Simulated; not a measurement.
Reactions of CH6GeSSi (`[GeH3][SiH]1CS1`).

Isolated molecules relaxed with PBE0-D4/def2-TZVP; ΔE leaves out vibrations. CBS: MP2 limit from def2 TZ/QZ plus the TZ coupled-cluster correction, frozen cores. This one scheme is used for every species. Functionals use def2-TZVPP. B3LYP here is the variant with VWN-RPA as its local correlation; programs differ in this. For Ge, Se outer-core shells are correlated without core-valence functions, which leaves a few kJ/mol of doubt a bond. Scalar relativity is left out up to krypton. One conformer a species, not always the lowest.

```tsv
reaction	CCSD(T)/CBS(def2) (kcal/mol)
`[GeH3][SiH]1CS1` + `BO[SiH2]C#C` → `BO[SiH2][GeH3]` + `C#C[SiH]1CS1`	?
`[GeH3][SiH]1CS1` + `BN(C)CF` → `B[N]([GeH3])CF` + `C[SiH]1CS1`	-11.4
`[GeH3][SiH]1CS1` + `NB1O[SiH2]1` → `[GeH3][B]1O[SiH2]1` + `N[SiH]1CS1`	15.3
`[GeH3][SiH]1CS1` + `CCBO` → `O[SiH]1CS1` + `CC[BH][GeH3]`	16.5
`[GeH3][SiH]1CS1` + PH₃ → `P[SiH]1CS1` + GeH₄	?
`[GeH3][SiH]1CS1` + `F[SiH](Cl)O[SiH3]` → `F[SiH](Cl)[O][GeH3]` + `[SiH3][SiH]1CS1`	?
`[GeH3][SiH]1CS1` + `[GeH3][SeH]` → `[GeH3][Se][GeH3]` + `C1[SiH2]S1`	-9.4
`[GeH3][SiH]1CS1` + `C#CC#N` → `C#C[SiH]1CS1` + `N#[C][GeH3]`	-12.1
`[GeH3][SiH]1CS1` + `CC#N` → `N#C[SiH]1CS1` + `[CH3][GeH3]`	-1.1
`[GeH3][SiH]1CS1` + `C[SeH]` → `C[Se][GeH3]` + `C1[SiH2]S1`	-7.8
```

**Question.** Fill in the missing values. (Best estimate.)

**Answer.** The program gave: `[GeH3][SiH]1CS1` + `BO[SiH2]C#C` → `BO[SiH2][GeH3]` + `C#C[SiH]1CS1`: +3.5 kcal/mol; `[GeH3][SiH]1CS1` + PH₃ → `P[SiH]1CS1` + GeH₄: -0.5 kcal/mol; `[GeH3][SiH]1CS1` + `F[SiH](Cl)O[SiH3]` → `F[SiH](Cl)[O][GeH3]` + `[SiH3][SiH]1CS1`: +18.6 kcal/mol.

Largest T1 diagnostic: 0.015, for `[GeH3][B]1O[SiH2]1`.

Wall-clock times of runs on species here (4 to 13 atoms): PBE0-D4/def2-TZVPP single point (29 runs), 0.55 to 16 s each; PBE0-D4/def2-TZVP relaxation (29 runs), 2.1 s to 2 min each; PBE0-D4/def2-TZVP vibrational analysis (23 runs), 8.5 s to 11 min each; CCSD(T)/def2-TZVPP single point (29 runs), 1 s to 7 min each. They ran on 2 to 4 threads of various AMD EPYC, Arm Neoverse and Intel Xeon processors (where recorded). Some hosts were shared, so the times are rough. The program was a development build.
